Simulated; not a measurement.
Correlation energies from several functionals, in hartree. Species: Xe50+ [He] 2s2; Cs22+ [Ar] 3d10 4s2 4p3; Ac2+ [Rn] 7s1. All-electron calculation, non-relativistic Kohn-Sham, PBE, spin-polarised, spherical densities, point nucleus. Program: a radial shooting solver on a logarithmic mesh with Libxc functionals. Every spin shell is full or empty, so the densities are truly spherical. Functionals are evaluated on that one density, not self-consistently.

PW92: Xe50+ -0.53158; Cs22+ -3.6828; Ac2+ -9.2125
VWN5: Xe50+ -0.53315; Cs22+ -3.6979; Ac2+ -9.2489
Wigner: Xe50+ -0.22290; Cs22+ -1.7479; Ac2+ -4.6895
PBEsol: Xe50+ -0.14308; Cs22+ -2.0802; Ac2+ -6.0819
P86: Xe50+ -0.38344; Cs22+ -2.1524; Ac2+ -6.1158
PW91: Xe50+ -0.15853; Cs22+ -2.0160; Ac2+ -5.8345
AM05: Xe50+ -0.46656; Cs22+ -3.4214; Ac2+ -8.6955
OP (B88): Xe50+ -0.17264; Cs22+ -1.7270; Ac2+ -4.6687
TPSS: Xe50+ -0.11503; Cs22+ -1.8105; Ac2+ -5.4339
revTPSS: Xe50+ -0.11799; Cs22+ -1.8269; Ac2+ -5.4777
SCAN: Xe50+ -0.12261; Cs22+ -1.8243; Ac2+ -5.4759
B95: Xe50+ -0.23181; Cs22+ -2.4219; Ac2+ -6.7952
Tao-Mo: Xe50+ -0.091335; Cs22+ -1.7412; Ac2+ -5.3214

Timing: 3 timed runs behind this took 0.13 to 0.46 s of wall time each, on one thread (processor not recorded).
